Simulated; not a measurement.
The gradient vanishes at this geometry of [PbH3]−.

```xyz
4

Pb     0.0000     0.0000     0.0000
H      1.7449     0.0000     0.0000
H     -0.8725     1.5112     0.0000
H     -0.8725    -1.5112     0.0000
```
Charge -1, spin multiplicity 1.

Q: Is this stationary point a minimum or a saddle point for PBE/def2-TZVPD with def2 ECPs, restricted? Give the evidence from the Hessian.

A: First-order saddle, 1369i cm⁻¹. Modes (cm⁻¹): 1369i, 520, 520, 1791, 1820, 1820. The lowest imaginary mode moves mainly H2, H3, H4. Stepping along it and relaxing lowers the energy by 49.8 kcal/mol: the bonds are kept, in a shape that is pyramidal, angles summing to 274° (that point against this one: H–Pb 1.90 against 1.74 Å; sorted bond angles differing by up to 29°), and the point group is then C3v (minimum). Spin–orbit coupling is left out, which matters for heavy atoms.
